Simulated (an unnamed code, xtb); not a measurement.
One start relaxed at several levels (xtb for GFN2-xTB, else the unnamed code in def2-TZVP with def2 ECPs; the unnamed code runs restricted): HfF3Cl, start shape: square pyramidal with the centre at the apex.

```xyz
5

Hf     0.2640     0.4891     0.6356
Cl    -0.2409     1.5924    -1.9209
F     -2.0853     0.2030     0.5075
F      0.0679    -1.7474     1.3955
F      1.9943    -0.5372    -0.6177
```
Charge 0, spin multiplicity 1.

Bonds are judged by distance (1.2 times the sum of covalent radii, 1.32 for bridging hydrogen, 1.5 where pieces are held stiffly; atoms across a flat four-ring of two O, N, S or halogen bridges, and doubly bridged s-block atoms, are not joined).

```
level     first stationary point  lowering from it (kcal/mol)          final structure  point group  Cl–Hf bonds (Å)  F–Hf bonds (Å)  lowest mode (cm⁻¹)  rough cost (core-s, shared machine)
--------  ----------------------  ---------------------------  -----------------------  -----------  ---------------  --------------  ------------------  -----------------------------------
GFN2-xTB                 minimum                          0.0  same bonds, tetrahedral          C3v            2.198           1.825                  88                                    -
PBE                      minimum                          0.0  same bonds, tetrahedral          C3v            2.350           1.906                 123                                  200
PBE0                     minimum                          0.0  same bonds, tetrahedral          C3v                ?               ?                   ?                                  300
```

Task: Estimate the withheld PBE0 entries.

Result: 
- PBE0, Cl–Hf bonds (Å): 2.340
- PBE0, F–Hf bonds (Å): 1.891
- PBE0, lowest mode (cm⁻¹): 126

Spin–orbit coupling is left out, which matters for heavy atoms.
